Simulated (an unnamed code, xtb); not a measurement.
## Relaxing a trial structure of C2H6O3W

The starting geometry of this gas-phase singlet is a given trial structure with two atoms exchanged.

```xyz
12

C    -0.6030   -0.7494    2.1858
C     1.3641    2.0948   -0.1435
O    -0.2897   -0.0859    0.9917
O     0.6351   -0.1808   -2.0552
O    -1.3481    1.8779   -0.9659
W     0.0195    1.0946   -0.3579
H    -1.6930   -0.7815    2.3235
H    -0.2165   -1.7762    2.1522
H    -0.1433   -0.2235    3.0346
H     1.0478    0.4061   -2.8945
H    -0.1948   -0.7680   -2.4849
H     1.4219   -0.9083   -1.7859
```

Q: Guess where an optimisation with r2SCAN-D4/def2-SVP ends from this start.

A: It ends as a structure given below by its coordinates. Distances that change by over a tenth: O4–H11 (1.10 → 0.97 Å), O4–H12 (1.10 → 0.97 Å). Contacts that open: O4–H10 (1.10 → 3.87 Å). Contacts that close: C2–H10 (3.24 → 1.10 Å).

The energy falls by 8.29 eV over 31 steps:

```csv
step,E − E(last) (eV)
1,8.292
4,7.121
8,5.458
11,2.416
14,1.008
18,0.228
21,0.039
24,0.008
28,0.001
31,0.000
```

Final geometry (Å):

```yaml
atoms:
  - { symbol: C, position_ang: [-0.5247, -0.5079, 2.2484] }
  - { symbol: C, position_ang: [1.1392, 1.1207, -0.3009] }
  - { symbol: O, position_ang: [-0.9237, -0.5787, 0.9041] }
  - { symbol: O, position_ang: [0.4866, -0.7993, -2.4808] }
  - { symbol: O, position_ang: [-1.5273, 1.3529, -1.2985] }
  - { symbol: W, position_ang: [-0.3454, 0.2115, -0.7265] }
  - { symbol: H, position_ang: [-1.2447, 0.0987, 2.8260] }
  - { symbol: H, position_ang: [-0.5070, -1.5236, 2.6816] }
  - { symbol: H, position_ang: [0.4809, -0.0592, 2.3403] }
  - { symbol: H, position_ang: [1.7004, 2.0545, -0.1587] }
  - { symbol: H, position_ang: [-0.0544, -0.9723, -3.2665] }
  - { symbol: H, position_ang: [1.3200, -0.3973, -2.7686] }
```

From the same start GFN2-xTB ends elsewhere, differing in C2–H12 (1.10 against 2.90 Å here), O4–H12 (3.43 against 0.97 Å here).

From so rough a start the end depends on the optimiser's path, so another program may land elsewhere. The end wasn't checked by frequencies. Atoms past krypton carry core potentials, without spin–orbit terms. Run with the unnamed code, 2.9 min on 2 threads of Arm Neoverse V1, with other jobs on the host.
